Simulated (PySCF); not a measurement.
Where the electron goes

Species: RuCp(CO)2(SnMe3), C10H14O2RuSn (singlet state).
Geometry (PBE0-D3(BJ)/def2-SVP, Å), atoms numbered from 1 in this order:
```xyz
28
C10H14O2RuSn angstrom
Ru     0.688    1.028    0.546
C     -0.492   -0.027    2.163
C     -0.779    1.366    2.219
C      0.434    2.059    2.542
C      1.466    1.094    2.664
C      0.900   -0.200    2.420
H     -1.214   -0.822    1.984
H     -1.756    1.823    2.075
H      0.540    3.134    2.678
H      2.508    1.297    2.906
H      1.428   -1.150    2.461
C      2.248    0.733   -0.402
O      3.235    0.549   -0.966
C      0.142    2.291   -0.690
O     -0.215    3.092   -1.435
Sn    -0.377   -0.714   -1.138
C      0.274   -0.427   -3.178
C      0.167   -2.719   -0.529
C     -2.536   -0.546   -1.101
H     -0.183   -1.182   -3.834
H      1.368   -0.515   -3.244
H     -0.019    0.573   -3.531
H      1.261   -2.827   -0.533
H     -0.202   -2.932    0.486
H     -0.264   -3.459   -1.220
H     -2.927   -0.736   -0.090
H     -2.836    0.466   -1.407
H     -2.987   -1.273   -1.793
```

Computed with PySCF, TDDFT PBE0/def2-SVPD, vertical, gas phase, core orbitals frozen in the response, def2 core potentials past Kr. Spin–orbit coupling is left out.

Frontier orbitals with the atoms that hold most of them (Löwdin shares over 4%, at most four atoms; ? is withheld):

```tsv
orbital	ε (eV)	atoms
LUMO+2	-0.02	Ru1 15%, C14 13%, O15 11%, C12 10%
LUMO+1	-0.56	Ru1 42%, C2 10%, Sn16 8%, C4 6%
LUMO	-0.77	?
HOMO	-6.51	?
HOMO-1	-7.08	Ru1 39%, C19 12%, C18 10%, Sn16 8%
HOMO-2	-7.25	Ru1 46%, Sn16 13%, C18 10%, C19 8%
HOMO-3	-7.59	Ru1 27%, C17 26%, Sn16 14%
```

**Question.** Give the leading atoms of the LUMO.

**Answer.** Ru1 (bonded to 7 C and Sn) 27%; C12 (bonded to O and Ru) 15%; C14 (bonded to O and Ru) 14%; O13 (bonded to C) 10%. By element: carbon 29% or more, ruthenium 27%, oxygen 10% or more.

**Question.** Which atoms hold the HOMO, and with what shares?

**Answer.** Ru1 (bonded to 7 C and Sn) 26%; Sn16 (bonded to 3 C and Ru) 10%; C4 (bonded to 2 C, Ru and H) 8%; C12 (bonded to O and Ru) 7%. By element: ruthenium 26%, carbon 15% or more, tin 10%.

**Question.** How does S1 compare with the orbital gap of 5.73 eV?

**Answer.** S1 is at 4.23 eV (f = 0.0003), 1.50 eV below the gap, made of HOMO→LUMO (91%). 

For S1 the Löwdin share of ruthenium is 26% in HOMO and 27% in LUMO.

Next come S2 at 4.60 eV (f 0.033), HOMO→LUMO+1 (56%), HOMO-2→LUMO+1 (19%), HOMO-1→LUMO (14%); S3 at 4.72 eV (f 0.018), HOMO-1→LUMO (59%), HOMO-2→LUMO+1 (11%); S4 at 4.79 eV (f 0.011), HOMO-1→LUMO+1 (55%), HOMO-2→LUMO (22%); S5 at 5.00 eV (f 0.0004), HOMO-2→LUMO (55%), HOMO-1→LUMO+1 (30%).

Cost: the TDDFT PBE0/def2-SVPD run behind this (28 atoms in its input) needed 4.2 min of wall time on 2 threads of Intel Xeon Platinum 8375C, with a peak memory of 3.5 GiB. The host was shared with other jobs.
